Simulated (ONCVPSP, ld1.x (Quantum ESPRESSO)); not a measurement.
# Hardness and transferability of assorted potentials

Generated with ld1.x 7.5 (TM, RRKJ, ultrasoft, PAW), atompaw 4.2 or ONCVPSP 4.0.1. The cutoff is in Ry: for ld1.x and atompaw files where the sum of valence levels is converged to 10 mRy in a Bessel basis, for ONCV files where the hardest occupied wave has 1 mHa per electron of residual kinetic energy. The error is the largest all-electron minus pseudo excitation energy over each file’s own test configurations (ionisations up to +4, promotions, holes and added fractions of an electron), all of which were solved. The labels leave out finer settings (local radius, basis sizes, second energies), which also bear on the numbers. Spin-polarised tests are not counted. The rows are a selection from randomly drawn settings: files with unsolved tests, undetermined cutoffs or missed reference levels are left out.

A true bound ghost makes a file unfit for plane-wave use even where its test errors are small: the radial tests pick states by their node count and pass the ghost by.

```tsv
element	potential	cutoff (Ry)	largest error (meV)	bound ghosts
As	ONCV, LDA (Perdew-Wang 92), scalar-relativistic, rc 1.70/1.70 (sp), local smoothed, core correction yes, reference 4s2 4p1.5, qcut 3.2/5.4, projectors 2/1	56	-23	none
Te	ONCV, PBE, scalar-relativistic, rc 1.15/1.30/1.45 (spd), local smoothed, core correction no, reference 4s2 4p6 4d10 5s1.75 5p4.25, qcut 9.2/11.4/9, projectors 2/2/2	81	-23	none
Pr	RRKJ, LDA (PZ), fully relativistic, rc 3.72/3.95/2.35 (spd), local s, core correction yes, reference 5d1 6s2 6p0	10	-122	none
Gd	ONCV, PBEsol, non-relativistic, rc 2.25/2.15/2.00/1.00 (spdf), local smoothed, core correction no, reference 4f6.5 5s2 5p6 5d1.5 6s2, qcut 4.9/7/4.3/13.8, projectors 2/3/3/2	195	+45	s
Re	RRKJ, PBE, fully relativistic, rc 2.35/2.55/2.10 (spd), local smoothed, core correction yes, reference 5d5 6s2 6p0	30	-116	none
Pt	TM, PBE, scalar-relativistic, rc 2.00/1.10/1.70 (spd), local s, core correction no, reference 5p6 5d9 6s0.5 6p0	140	-595	none
Am	TM semilocal, PBE, scalar-relativistic, rc 2.60/3.40/2.85/1.65 (spdf), local s, core correction yes, reference 5f7 6d0 7s1.75 7p0.25	110	-300	none
Cf	TM, BLYP, scalar-relativistic, rc 2.40/2.55/3.30/0.85 (spdf), local s, core correction yes, reference 5f9 6p6 6d1 7s2 7p0	260	-1696	none
```

Question: Fill in the row for Ti: ONCV, PBE, scalar-relativistic, rc 3.05/2.80/2.55 (spd), local d, core correction no, reference 3d2 4s1 4p1, qcut 2.1/2.6/5.7, projectors 2/1/0.

Answer: cutoff 26 Ry, largest error +433 meV, bound ghosts: none.

Timing: 9 timed runs behind this needed 2.6 to 8.1 s of wall time each (median 3.5 s), on one thread (processor not recorded).
